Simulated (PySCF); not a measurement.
PySCF input file for C3H8O2Si, SMILES COC[SiH2]C=O, CAM-B3LYP/def2-TZVP. The structure is a stationary point at B3LYP-D3(BJ)/def2-SVP. This is a generated structure with no PubChem entry under its InChIKey; it may be hypothetical. One conformer was computed; it need not be the lowest.

```python
import numpy as np
from pyscf import gto, scf, dft, lo
from pyscf.data import radii
from pyscf.prop.polarizability import rks as pol

mol = gto.M(
    atom='''
    C     2.90830495   -0.31298572   -0.19873329
    O     1.53396565   -0.40609129    0.07587446
    C     0.93122281    0.82395603    0.42254442
    Si   -0.90262679    0.43072215    0.72421247
    C    -1.56891411   -0.52284863   -0.82412226
    O    -2.75015125   -0.60770270   -1.07244438
    H     3.11117905    0.36831938   -1.04949661
    H     3.47673485    0.05639021    0.67831997
    H     3.26981251   -1.31893672   -0.45671789
    H     1.03800166    1.57134815   -0.39377021
    H     1.40706687    1.27592662    1.31887979
    H    -1.05292085   -0.45754292    1.91134863
    H    -1.69818586    1.67518075    0.91986850
    H    -0.80911021   -1.01917347   -1.49298078
    ''',
    basis='def2-TZVP',
    charge=0,
    spin=0,
    max_memory=1600,
    verbose=4,
)
mf = dft.RKS(mol, xc='cam-b3lyp').density_fit(auxbasis='def2-universal-jkfit')
mf.grids.level = 3
mf.conv_tol = 1e-10
mf.max_cycle = 100
mf.kernel()
mf.analyze()

dm = mf.make_rdm1()
dma, dmb = (dm[0], dm[1]) if dm.ndim == 3 else (dm / 2, dm / 2)
S, Zs, sl = mol.intor('int1e_ovlp'), mol.atom_charges(), mol.aoslice_by_atom()[:, 2:]
def atom_sum(d, blocks=sl):
    return np.array([d[p0:p1].sum() for p0, p1 in blocks])
pop = {'Mulliken': (atom_sum(np.diag(dma @ S)), atom_sum(np.diag(dmb @ S)))}
for name, c in (('lowdin', lo.orth_ao(mol, 'lowdin', pre_orth_ao=None)), ('meta_lowdin', lo.orth_ao(mol, 'meta_lowdin'))):
    c = S @ c
    pop[name] = (atom_sum(np.diag(c.T @ dma @ c)), atom_sum(np.diag(c.T @ dmb @ c)))
orbo = mf.mo_coeff[:, mf.mo_occ > 0]
c = S @ lo.vec_lowdin(lo.iao.iao(mol, orbo), S)
ref = lo.iao.reference_mol(mol).aoslice_by_atom()[:, 2:]
pop['IAO'] = (atom_sum(np.diag(c.T @ dma @ c), ref), atom_sum(np.diag(c.T @ dmb @ c), ref))
for name, (a, b) in pop.items():
    print(name, 'charges', (Zs - a - b).round(4), 'spin', (a - b).round(4))
PS, RS = (dma + dmb) @ S, (dma - dmb) @ S
mayer = np.array([[(PS[a:b, c:d] * PS[c:d, a:b].T + RS[a:b, c:d] * RS[c:d, a:b].T).sum() for c, d in sl] for a, b in sl])
c = S @ lo.orth_ao(mol, 'lowdin', pre_orth_ao=None)
wa, wb = c.T @ dma @ c, c.T @ dmb @ c
wiberg = np.array([[2 * (wa[a:b, e:f]**2 + wb[a:b, e:f]**2).sum() for e, f in sl] for a, b in sl])
for i in range(mol.natm):
    for j in range(i):
        if max(mayer[i, j], wiberg[i, j]) > 0.1:
            print(f'bond order {mol.atom_symbol(j)}{j + 1}-{mol.atom_symbol(i)}{i + 1}: Mayer {mayer[i, j]:.3f}, Wiberg (Lowdin) {wiberg[i, j]:.3f}')
# multipoles about the centre of nuclear charge
Zn = np.array([gto.charge(mol.atom_pure_symbol(i)) for i in range(mol.natm)])
O = Zn @ mol.atom_coords() / Zn.sum()
R = mol.atom_coords() - O
with mol.with_common_orig(O):
    r, rr = mol.intor('int1e_r'), mol.intor('int1e_rr').reshape(3, 3, mol.nao, mol.nao)
dip = (Zs @ R - np.einsum('xij,ij->x', r, dma + dmb)) * 2.541746473
q2 = np.einsum('a,ax,ay->xy', Zs, R, R) - np.einsum('xyij,ij->xy', rr, dma + dmb)
quad = (1.5 * q2 - 0.5 * np.trace(q2) * np.eye(3)) * 1.3450342
print('dipole / D', dip.round(4), 'traceless quadrupole (Buckingham) / D A', quad.round(4))
# charges fitted to the electrostatic potential on shells of 1.4 to 2.0 van der Waals radii
rv = radii.VDW[Zn]
leb = dft.LebedevGrid.MakeAngularGrid(50)[:, :3]
pts = np.vstack([p for s in (1.4, 1.6, 1.8, 2.0) for i in range(mol.natm) for p in [mol.atom_coord(i) + s * rv[i] * leb]
                 for p in [p[(np.linalg.norm(p[:, None] - mol.atom_coords(), axis=2) >= s * rv - 1e-6).all(1)]]])
A = 1 / np.linalg.norm(pts[:, None] - mol.atom_coords(), axis=2)
V = A @ Zs - np.hstack([np.einsum('gij,ij->g', mol.intor('int1e_grids', grids=p), dma + dmb) for p in np.array_split(pts, 40)])
n = mol.natm
esp = np.linalg.solve(np.block([[A.T @ A, np.ones((n, 1))], [np.ones((1, n)), np.zeros((1, 1))]]), np.r_[A.T @ V, mol.charge])[:n]
print('ESP charges', esp.round(4))
p = pol.Polarizability(mf)
p.max_cycle_cphf = 60
try:
    alpha = p.polarizability()
except RuntimeError as err:
    print('polarisability failed:', err)
```

It prints:

```
PySCF version 2.14.0

[INPUT] verbose = 4
[INPUT] num. atoms = 14
[INPUT] num. electrons = 56
[INPUT] charge = 0
[INPUT] spin (= nelec alpha-beta = 2S) = 0
[INPUT] symmetry False subgroup None
[INPUT] Mole.unit = angstrom
[INPUT] Symbol           X                Y                Z      unit          X                Y                Z       unit  Magmom
[INPUT]  1 C      2.908304950000  -0.312985720000  -0.198733290000 AA    5.495899842217  -0.591457291700  -0.375551489934 Bohr   0.0
[INPUT]  2 O      1.533965650000  -0.406091290000   0.075874460000 AA    2.898774962990  -0.767401319671   0.143381949249 Bohr   0.0
[INPUT]  3 C      0.931222810000   0.823956030000   0.422544420000 AA    1.759756071848   1.557051235384   0.798493229263 Bohr   0.0
[INPUT]  4 Si    -0.902626790000   0.430722150000   0.724212470000 AA   -1.705717425795   0.813946899284   1.368563224295 Bohr   0.0
[INPUT]  5 C     -1.568914110000  -0.522848630000  -0.824122260000 AA   -2.964817980866  -0.988040715304  -1.557365364558 Bohr   0.0
[INPUT]  6 O     -2.750151250000  -0.607702700000  -1.072444380000 AA   -5.197032663630  -1.148391668159  -2.026626162029 Bohr   0.0
[INPUT]  7 H      3.111179050000   0.368319380000  -1.049496610000 AA    5.879276328985   0.696022754570  -1.983261161559 Bohr   0.0
[INPUT]  8 H      3.476734850000   0.056390210000   0.678319970000 AA    6.570076674231   0.106562053007   1.281838968123 Bohr   0.0
[INPUT]  9 H      3.269812510000  -1.318936720000  -0.456717890000 AA    6.179050122577  -2.492429176432  -0.863071728289 Bohr   0.0
[INPUT] 10 H      1.038001660000   1.571348150000  -0.393770210000 AA    1.961538854244   2.969417649842  -0.744117852912 Bohr   0.0
[INPUT] 11 H      1.407066870000   1.275926620000   1.318879790000 AA    2.658971023249   2.411151866842   2.492321594324 Bohr   0.0
[INPUT] 12 H     -1.052920850000  -0.457542920000   1.911348630000 AA   -1.989732037344  -0.864630809034   3.611925439263 Bohr   0.0
[INPUT] 13 H     -1.698185860000   1.675180750000   0.919868500000 AA   -3.209106184009   3.165632826643   1.738299535614 Bohr   0.0
[INPUT] 14 H     -0.809110210000  -1.019173470000  -1.492980780000 AA   -1.528996701489  -1.925958731723  -2.821324783440 Bohr   0.0

nuclear repulsion = 287.453672275753
number of shells = 100
number of NR pGTOs = 357
number of NR cGTOs = 240
basis = def2-TZVP
ecp = {}


[settings echo left out]
init E= -559.436616726708
  HOMO = -0.281857798337619  LUMO = -0.110594517976303  gap/eV = 4.66031
cycle= 1 E= -558.855355766883  delta_E= 0.581  |g|= 0.949  |ddm|= 2.69
  HOMO = -0.165131207380583  LUMO = 0.0204779061963183  gap/eV = 5.05068
cycle= 2 E= -558.556529354488  delta_E= 0.299  |g|= 1.62  |ddm|= 1.75
  HOMO = -0.301859054854305  LUMO = -0.016175050925753  gap/eV = 7.77386
cycle= 3 E= -559.027494304458  delta_E= -0.471  |g|= 0.126  |ddm|= 1.26
  HOMO = -0.299557087269577  LUMO = -0.0133616597603918  gap/eV = 7.78777
cycle= 4 E= -559.029067471914  delta_E= -0.00157  |g|= 0.096  |ddm|= 0.121
  HOMO = -0.303283747814801  LUMO = -0.0114468043015918  gap/eV = 7.94129
cycle= 5 E= -559.030600090483  delta_E= -0.00153  |g|= 0.0111  |ddm|= 0.0592
  HOMO = -0.303325221246145  LUMO = -0.0104770025969358  gap/eV = 7.96881
cycle= 6 E= -559.030627748483  delta_E= -2.77e-05  |g|= 0.0034  |ddm|= 0.0122
  HOMO = -0.303817005492225  LUMO = -0.0108031078174093  gap/eV = 7.97331
cycle= 7 E= -559.030630679349  delta_E= -2.93e-06  |g|= 0.00144  |ddm|= 0.00506
  HOMO = -0.303858109216154  LUMO = -0.0107991705399684  gap/eV = 7.97454
cycle= 8 E= -559.030631265935  delta_E= -5.87e-07  |g|= 0.000314  |ddm|= 0.00195
  HOMO = -0.303855420773157  LUMO = -0.0107750953368893  gap/eV = 7.97512
cycle= 9 E= -559.030631295705  delta_E= -2.98e-08  |g|= 8.78e-05  |ddm|= 0.000464
  HOMO = -0.303871855857148  LUMO = -0.0107859045927015  gap/eV = 7.97527
cycle= 10 E= -559.030631297819  delta_E= -2.11e-09  |g|= 3.28e-05  |ddm|= 0.000143
  HOMO = -0.303870309266852  LUMO = -0.0107824167486541  gap/eV = 7.97533
cycle= 11 E= -559.03063129811  delta_E= -2.91e-10  |g|= 4.86e-06  |ddm|= 3.43e-05
  HOMO = -0.30387032393127  LUMO = -0.0107824228486209  gap/eV = 7.97533
cycle= 12 E= -559.03063129813  delta_E= -2.02e-11  |g|= 2.17e-06  |ddm|= 1.05e-05
  HOMO = -0.303870515173464  LUMO = -0.0107826897086625  gap/eV = 7.97533
Extra cycle  E= -559.030631298136  delta_E= -6.14e-12  |g|= 1.71e-06  |ddm|= 5e-06
converged SCF energy = -559.030631298136
**** SCF Summaries ****
Total Energy =                        -559.030631298136313
Nuclear Repulsion Energy =             287.453672275752524
One-electron Energy =                -1338.626680510135429
Two-electron Energy =                  492.142376936246592
Two-electron Coulomb Energy =          549.378124617400204
DFT Exchange-Correlation Energy =      -57.235747681153619
HOMO-LUMO gap [eV] =                     7.975325956485109
**** MO energy ****
MO #1   energy= -66.1897787740857  occ= 2
MO #2   energy= -19.2210309005069  occ= 2
[...]
pop of  2 C 3dx2-y2       0.00313
pop of  2 C 4dxy          0.00028
pop of  2 C 4dyz          0.00012
pop of  2 C 4dz^2         0.00007
pop of  2 C 4dxz          0.00040
pop of  2 C 4dx2-y2       0.00041
pop of  2 C 4f-3          0.00014
pop of  2 C 4f-2          0.00020
pop of  2 C 4f-1          0.00079
pop of  2 C 4f+0          0.00010
pop of  2 C 4f+1          0.00028
pop of  2 C 4f+2          0.00037
pop of  2 C 4f+3          0.00043
pop of  3 Si 1s           1.99999
pop of  3 Si 2s           1.99963
pop of  3 Si 3s           1.05415
pop of  3 Si 4s           0.00405
pop of  3 Si 5s           0.00026
pop of  3 Si 2px          1.99983
pop of  3 Si 2py          1.99983
pop of  3 Si 2pz          1.99983
pop of  3 Si 3px          0.67519
pop of  3 Si 3py          0.80897
pop of  3 Si 3pz          0.76418
pop of  3 Si 4px          0.01239
pop of  3 Si 4py          0.00839
pop of  3 Si 4pz          0.00838
pop of  3 Si 5px          0.00115
pop of  3 Si 5py          0.00064
pop of  3 Si 5pz          0.00091
pop of  3 Si 6px          0.00010
pop of  3 Si 6py          0.00007
pop of  3 Si 6pz          0.00007
pop of  3 Si 3dxy         0.00541
pop of  3 Si 3dyz         0.00777
pop of  3 Si 3dz^2        0.00559
pop of  3 Si 3dxz         0.00242
pop of  3 Si 3dx2-y2      0.00661
pop of  3 Si 4dxy         0.00236
pop of  3 Si 4dyz         0.00219
pop of  3 Si 4dz^2        0.00159
pop of  3 Si 4dxz         0.00157
pop of  3 Si 4dx2-y2      0.00129
pop of  3 Si 4f-3         0.00029
pop of  3 Si 4f-2         0.00045
pop of  3 Si 4f-1         0.00085
pop of  3 Si 4f+0         0.00011
pop of  3 Si 4f+1         0.00030
pop of  3 Si 4f+2         0.00030
pop of  3 Si 4f+3         0.00092
pop of  4 C 1s            1.99989
pop of  4 C 2s            1.06718
pop of  4 C 3s            0.00762
pop of  4 C 4s            0.00202
pop of  4 C 5s            0.00031
pop of  4 C 2px           0.92815
pop of  4 C 2py           0.85105
pop of  4 C 2pz           1.02445
pop of  4 C 3px           0.01388
pop of  4 C 3py           0.00225
pop of  4 C 3pz           0.00368
pop of  4 C 4px           0.00187
pop of  4 C 4py           0.00043
pop of  4 C 4pz           0.00071
pop of  4 C 3dxy          0.00336
pop of  4 C 3dyz          0.00207
pop of  4 C 3dz^2         0.00165
pop of  4 C 3dxz          0.00440
pop of  4 C 3dx2-y2       0.00216
pop of  4 C 4dxy          0.00033
pop of  4 C 4dyz          0.00029
pop of  4 C 4dz^2         0.00028
pop of  4 C 4dxz          0.00054
pop of  4 C 4dx2-y2       0.00022
pop of  4 C 4f-3          0.00046
pop of  4 C 4f-2          0.00059
pop of  4 C 4f-1          0.00027
pop of  4 C 4f+0          0.00030
pop of  4 C 4f+1          0.00052
pop of  4 C 4f+2          0.00051
pop of  4 C 4f+3          0.00069
pop of  5 O 1s            1.99995
pop of  5 O 2s            1.67892
pop of  5 O 3s            0.00908
pop of  5 O 4s            0.00050
pop of  5 O 5s            0.00005
pop of  5 O 2px           1.51797
pop of  5 O 2py           1.45934
pop of  5 O 2pz           1.67589
pop of  5 O 3px           0.00253
pop of  5 O 3py           0.00280
pop of  5 O 3pz           0.00571
pop of  5 O 4px           0.00006
pop of  5 O 4py           0.00008
pop of  5 O 4pz           0.00021
pop of  5 O 3dxy          0.00283
pop of  5 O 3dyz          0.00017
pop of  5 O 3dz^2         0.00212
pop of  5 O 3dxz          0.00316
pop of  5 O 3dx2-y2       0.00636
pop of  5 O 4dxy          0.00007
pop of  5 O 4dyz          0.00001
pop of  5 O 4dz^2         0.00012
pop of  5 O 4dxz          0.00014
pop of  5 O 4dx2-y2       0.00040
pop of  5 O 4f-3          0.00013
pop of  5 O 4f-2          0.00002
pop of  5 O 4f-1          0.00002
pop of  5 O 4f+0          0.00011
pop of  5 O 4f+1          0.00024
pop of  5 O 4f+2          0.00018
pop of  5 O 4f+3          0.00041
pop of  6 H 1s            0.89923
pop of  6 H 2s            0.00393
pop of  6 H 3s            0.00241
pop of  6 H 2px           0.00015
pop of  6 H 2py           0.00038
pop of  6 H 2pz           0.00061
pop of  7 H 1s            0.89843
pop of  7 H 2s            0.00395
pop of  7 H 3s            0.00242
pop of  7 H 2px           0.00032
pop of  7 H 2py           0.00014
pop of  7 H 2pz           0.00068
pop of  8 H 1s            0.86678
pop of  8 H 2s            0.00481
pop of  8 H 3s            0.00258
pop of  8 H 2px           0.00014
pop of  8 H 2py           0.00074
pop of  8 H 2pz           0.00009
pop of  9 H 1s            0.89737
pop of  9 H 2s            0.00394
pop of  9 H 3s            0.00239
pop of  9 H 2px           0.00015
pop of  9 H 2py           0.00043
pop of  9 H 2pz           0.00056
pop of  10 H 1s           0.89276
pop of  10 H 2s           0.00386
pop of  10 H 3s           0.00240
pop of  10 H 2px          0.00032
pop of  10 H 2py          0.00021
pop of  10 H 2pz          0.00058
pop of  11 H 1s           1.07990
pop of  11 H 2s           0.00312
pop of  11 H 3s           0.00043
pop of  11 H 2px          0.00008
pop of  11 H 2py          0.00147
pop of  11 H 2pz          0.00243
pop of  12 H 1s           1.08442
pop of  12 H 2s           0.00316
pop of  12 H 3s           0.00051
pop of  12 H 2px          0.00127
pop of  12 H 2py          0.00275
pop of  12 H 2pz          0.00009
pop of  13 H 1s           0.91381
pop of  13 H 2s           0.00587
pop of  13 H 3s           0.00308
pop of  13 H 2px          0.00051
pop of  13 H 2py          0.00035
pop of  13 H 2pz          0.00063
 [note: PySCF takes these on meta-Lowdin orbitals]
 ** Mulliken atomic charges  **
charge of    0C =     -0.10487
charge of    1O =     -0.40057
charge of    2C =     -0.22822
charge of    3Si =      0.62198
charge of    4C =      0.07785
charge of    5O =     -0.36955
charge of    6H =      0.09329
charge of    7H =      0.09406
charge of    8H =      0.12487
charge of    9H =      0.09516
charge of   10H =      0.09987
charge of   11H =     -0.08743
charge of   12H =     -0.09220
charge of   13H =      0.07575
Dipole moment(X, Y, Z, Debye):  3.62669,  1.33999,  0.64071
Mulliken charges [-0.1942 -0.3116 -0.1792  0.3125  0.0098 -0.2428  0.1086  0.1096  0.1323
  0.1111  0.1118 -0.0287 -0.0335  0.0942] spin [0. 0. 0. 0. 0. 0. 0. 0. 0. 0. 0. 0. 0. 0.]
lowdin charges [-0.3643  0.126  -0.4606  0.3557 -0.386   0.1058  0.1029  0.1036  0.115
  0.1225  0.1231 -0.0231 -0.0248  0.1041] spin [0. 0. 0. 0. 0. 0. 0. 0. 0. 0. 0. 0. 0. 0.]
meta_lowdin charges [-0.1049 -0.4006 -0.2282  0.622   0.0779 -0.3695  0.0933  0.0941  0.1249
  0.0952  0.0999 -0.0874 -0.0922  0.0758] spin [0. 0. 0. 0. 0. 0. 0. 0. 0. 0. 0. 0. 0. 0.]
IAO charges [-0.1824 -0.4057 -0.3304  0.7745  0.0197 -0.3758  0.1191  0.1199  0.1549
  0.1213  0.1264 -0.1173 -0.124   0.0999] spin [0. 0. 0. 0. 0. 0. 0. 0. 0. 0. 0. 0. 0. 0.]
bond order C1-O2: Mayer 0.974, Wiberg (Lowdin) 1.523
bond order C1-C3: Mayer -0.000, Wiberg (Lowdin) 0.206
bond order O2-C3: Mayer 0.926, Wiberg (Lowdin) 1.478
bond order O2-Si4: Mayer 0.021, Wiberg (Lowdin) 0.146
bond order C3-Si4: Mayer 0.941, Wiberg (Lowdin) 1.119
bond order Si4-C5: Mayer 0.910, Wiberg (Lowdin) 1.072
bond order Si4-O6: Mayer 0.042, Wiberg (Lowdin) 0.194
bond order C5-O6: Mayer 2.049, Wiberg (Lowdin) 2.812
bond order C1-H7: Mayer 0.972, Wiberg (Lowdin) 0.935
bond order C1-H8: Mayer 0.973, Wiberg (Lowdin) 0.934
bond order C1-H9: Mayer 0.973, Wiberg (Lowdin) 0.936
bond order C3-H10: Mayer 0.942, Wiberg (Lowdin) 0.878
bond order C3-H11: Mayer 0.949, Wiberg (Lowdin) 0.880
bond order Si4-H12: Mayer 0.958, Wiberg (Lowdin) 0.917
bond order Si4-H13: Mayer 0.955, Wiberg (Lowdin) 0.920
bond order C5-H14: Mayer 0.901, Wiberg (Lowdin) 0.894
dipole / D [3.6267 1.34   0.6407] traceless quadrupole (Buckingham) / D A [[-5.6057e+00 -1.7034e+00 -5.6544e+00]
 [-1.7034e+00  3.4094e+00  5.0000e-04]
 [-5.6544e+00  5.0000e-04  2.1963e+00]]
ESP charges [-0.3497 -0.2188 -0.0432  0.1866  0.3624 -0.4226  0.1302  0.1333  0.165
  0.0716  0.0845 -0.0489 -0.0574  0.0069]
Isotropic polarizability 70.3258223716
Polarizability anisotropy 19.9918357314
```

The run converged.

Cost: about 2.4 core-minutes (a rough figure).
